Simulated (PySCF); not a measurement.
Spinor energies of Md⁹⁸⁺ (mendelevium, charge +98)

Start: [He] 2s1; 2s1/2 filled at m_j = +1/2. Calculated with PySCF 2.14 in an even-tempered Gaussian basis (16 s from 110 bohr⁻², ratio 2.4; 14 p from 140 bohr⁻², ratio 2.4; 5 d from 440 bohr⁻², ratio 2.6; 4 f from 670 bohr⁻², ratio 2.6): generalised Hartree-Fock with the X2C-1e Hamiltonian and a Gaussian nucleus; one run each with spin-orbit coupling (SO) switched off, then screened by Boettger's factors.

| spinor shell | electrons | ε, spin-free (eV) | ε, screened SO (eV) | weight of nominal j (screened SO) | rms radius, screened SO (bohr) |
| --- | --- | --- | --- | --- | --- |
| 1s1/2 | 2 | -161880.2 | -161880.2 | 1.000 | 0.0130 |
| 2s1/2 | 1 | -41619.2 | -41619.2 | 1.000 | 0.0514 |

| quantity | spin-free | screened SO |
| --- | --- | --- |
| E (hartree) | -13574.67160 | -13574.67160 |
| M_J | 1/2 | 1/2 |
| ⟨J²⟩ | 0.750 | 0.750 |
| ⟨L²⟩ | 0.000 | 0.000 |
| ⟨S²⟩ | 0.750 | 0.750 |

Each row is a mean over spinors that exchange with the open shell spreads, by up to 149.09 eV (1s1/2).

Breit and QED terms are absent; they matter most for the inner s and p1/2 levels.

Densities and radii are taken from the X2C orbitals without a picture-change correction, which distorts them close to the nucleus.

Without spin-orbit coupling the j labels of p, d and f shells carry no meaning; the spin-free column gives the mean over the occupied spinors of each nl shell.
